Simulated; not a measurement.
`[NH2][Al]([F])[Cl]` + `CS[SiH](F)Cl` → `C[S][Al]([NH2])[F]` + `F[SiH](Cl)Cl`  (redistribution)

Program: an electronic-structure code. Geometries: PBE0-D4/def2-TZVP. ΔE: electronic, gas phase. CCSD(T)/CBS adds triple-zeta CCSD(T) − MP2 to the extrapolated MP2 energy (def2 sets, frozen cores). Functionals use def2-TZVPP. B3LYP here is the variant with VWN-RPA as its local correlation; programs differ in this. Each species was taken in one conformer, which may not be the lowest.

| level | ΔE (kcal/mol) |
| --- | --- |
| B3LYP-D4 | 6.1 |
| B2PLYP | 5.7 |
| r2SCAN | 5.8 |
| PBE0 | 5.5 |
| MP2/def2-TZVPP | 6.1 |
| CCSD/def2-TZVPP | 5.8 |
| CCSD(T)/def2-TZVPP | 5.8 |
| CCSD/CBS(def2) | 5.9 |

(1) What does CCSD(T)/CBS give? (An estimate is asked.)

Largest T1 diagnostic among the species: 0.011.

Results:

(1) The program gave: +5.9 kcal/mol. The listed levels differ from it by 0.2, -0.2, -0.1, -0.4, 0.2, -0.1, -0.1, 0.0 kcal/mol.

The D4 term adds +0.7 kcal/mol with B3LYP and +0.4 kcal/mol with PBE0; it sums over pairs of atoms, weighted by their polarisabilities, and B3LYP, whose exchange is more repulsive, gets the larger term.

CCSD(T)/CBS has its own doubt, a few kJ/mol and more with outer-core shells, so smaller differences from it don't rank the levels.

Wall times of runs on species here (5 to 10 atoms): PBE0-D4/def2-TZVPP single point (4 runs), 1.9 to 3.9 s each; CCSD(T)/def2-TZVPP single point (4 runs), 21 s to 2.6 min each. They ran on 2 to 4 threads of Arm Neoverse V1 or Arm Neoverse V2 (where recorded). Some hosts were shared with other jobs. The program was a development build.
